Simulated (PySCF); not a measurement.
## Checking a proposed structure

A compound C5H12N2Si gives the data below (simulated from a calculation) and was assigned the structure `CN([SiH3])/N=C\C1CC1`.

$^{13}$C{$^{1}$H} NMR (computed): δ 147.2 (C), 20.2 (CH), 16.5 (CH3), 14.2 (CH2, 2C).

$^{1}$H NMR (600 MHz, computed): δ 4.78 (s, 3H), 4.17 (br s, 1H), 1.90 (s, 3H), 1.06 (m, 1H), 0.85 (m, 2H), 0.71 (m, 2H).

Level of theory: shieldings: GIAO PBE0/pcSseg-1, coordinates at the GFN2-xTB level, in PySCF 2.14.0 with density-fitted response routines (relativity neglected, in vacuum, one averaged value for each set of equivalent atoms, one computed conformer).

References, each an isolated molecule treated in the same way: TMS for $^{1}$H (σ = 31.72 ppm) and $^{13}$C (σ = 186.93 ppm).

(1) Compare with the shifts computed for the proposed structure, pairing carbons in order of shift.

(2) Which isomer fits?

Results:

(1) Atoms are numbered as in `[CH3:1][N:2]([SiH3:3])/[N:4]=[CH:5]\[CH:6]1[CH2:7][CH2:8]1`; H(Xn) means a hydrogen on atom n.

| atom | computed for proposal | given list | difference |
| --- | --- | --- | --- |
| C5 | 142.5 | 147.2 | -4.7 |
| C1 | 49.8 | 20.2 | +29.6 |
| C6 | 15.4 | 16.5 | -1.1 |
| C7 | 10.1 | 14.2 | -4.1 |
| C8 | 10.1 | 14.2 | -4.1 |

The rms difference is 13.7 ppm and the largest +29.6 ppm at C1 (methyl carbon bonded to N). The carbon types in order of shift don't match either: CH, CH3, CH, CH2, CH2 for the proposal against C, CH, CH3, CH2, CH2 in the data. The proposal doesn't fit.

(2) SMILES N(=C(/C)C1CC1)/N[SiH3].

Carbon types of the structure: 1 × C, 1 × CH, 2 × CH2, 1 × CH3, leaving 4 H on heteroatoms. δC 147.2: C=N carbon. δC 20.2, 14.2: three-membered-ring carbon; carbons of three-membered rings are unusually shielded. δC 16.5: methyl carbon; a saturated carbon with 1 carbon neighbour and no heteroatom attached. δH 4.17: hydrogen on a nitrogen bonded to O or N; labile proton, position sensitive to the medium.

Other isomers checked: CCC1=NN([SiH3])CC1 (rms 17.3 ppm).

This is the structure that produced the data.

OH/NH shifts are gas-phase values; hydrogen bonding in solution moves them, usually downfield. Shifts are as computed. Against solution values, carbons near 30 ppm lie about +3 ppm off and those near 130 ppm about +5 ppm. Of 1211 compounds with measured shifts, 218 miss one by over three times the rms of a fit or turn the order of signals round; such compounds aren't used in these exercises. No couplings were computed; multiplicities are counted from neighbouring protons, with m where these are inequivalent, close in shift, in a saturated or five-membered ring or joined by F or P, and br s for small geminal =CH2 splittings.

Time and hardware: 3 timed runs behind this (PBE0/pcSseg-1 NMR shielding; inputs of 20 atoms) needed 54 s to 1.7 min of wall time each, on one thread of Arm Neoverse V1 (where recorded). Some hosts were shared with other jobs, which can slow a run.
